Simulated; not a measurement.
The numbers below are computed, except where a source is named.
The lawrencium ion Lr2+, 101 electrons, occupied as [Rn] 5f14 7f1 (not the ground configuration). Level of theory: scalar-relativistic Kohn-Sham, r2SCAN, spin-polarised, spherical densities, finite nucleus; open shells are filled with parallel spins first (spin-orbit coupling, left out, can overturn this in heavy ions); meta-GGA in the generalised Kohn-Sham scheme; Fermi nuclear charge, rms radius 5.95 fm (estimated from 0.836 A^(1/3) + 0.57 fm) (a radial shooting solver on a logarithmic mesh with Libxc functionals).

Radial electron density D(r) = 4 pi r^2 rho(r):

```
   r/bohr * D(r) (the largest magnitude, 208, reaches the edge; | marks zero)
0.0005792 |     *
0.0006907 |      *
0.0008236 |        *
0.0009821 |          *
 0.001171 |            *
 0.001397 |               *
 0.001665 |                  *
 0.001986 |                     *
 0.002368 |                         *
 0.002823 |                            *
 0.003367 |                                *
 0.004015 |                                   *
 0.004787 |                                      *
 0.005709 |                                        *
 0.006807 |                                        *
 0.008117 |                                       *
 0.009679 |                                      *
  0.01154 |                                    *
  0.01376 |                                  *
  0.01641 |                                   *
  0.01957 |                                      *
  0.02334 |                                            *
  0.02783 |                                                  *
  0.03318 |                                                      *
  0.03957 |                                                      *
  0.04718 |                                                 *
  0.05626 |                                            *
  0.06709 |                                           *
     0.08 |                                                *
  0.09539 |                                                     *
   0.1137 |                                                    *
   0.1367 |                                           *
    0.163 |                                   *
   0.1944 |                                    *
   0.2318 |                                        *
   0.2764 |                                      *
   0.3296 |                           *
   0.3931 |                  *
   0.4687 |              *
   0.5589 |              *
   0.6665 |             *
   0.7947 |          *
   0.9476 |       *
     1.13 |     *
    1.347 |   *
    1.607 | *
    1.916 |*
    2.285 *
    2.724 *
    3.249 *
    3.874 *
    4.619 *
    5.508 *
    6.568 *
    7.832 *
    9.339 *
    11.14 *
    13.28 *
    15.83 *
    18.88 *
    22.52 *
```

D(r) has 6 maxima, at r = 0.00665, 0.0357, 0.102, 0.243, 0.563, 10.9 bohr, and minima at 0.0143, 0.0629, 0.175, 0.484 bohr, inside which lie 1.81, 10.63, 30.18, 63.02 electrons.

Run time: the calculation behind this took 0.38 s (wall time) on one thread of Arm Neoverse V2. The host was shared with other jobs.
